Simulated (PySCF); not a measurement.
Precursor series Zn N(CH3)2-Br. Isolated molecules, 0 K electronic values unless said otherwise. One relaxed conformer stands for each flexible species; it need not be the lowest.

Calculation: PBE-D3(BJ)/def2-TZVP // TPSS-D3(BJ)/def2-SVP (PySCF). All candidates: neutral, multiplicity 1. 

The HOMO is -4.50 eV, the LUMO comes out as -1.10 eV and the HOMO–LUMO gap is 3.40 eV.

Task: Identify which member has these values.
A) [Zn(N(CH3)2)(Br)]
B) [Zn(N(CH3)2)2]
C) [Zn(Br)2]

Result: B, [Zn(N(CH3)2)2]. The others give [Zn(N(CH3)2)(Br)]: -4.91 eV, -1.89 eV, 3.02 eV; [Zn(Br)2]: -7.31 eV, -2.74 eV, 4.58 eV
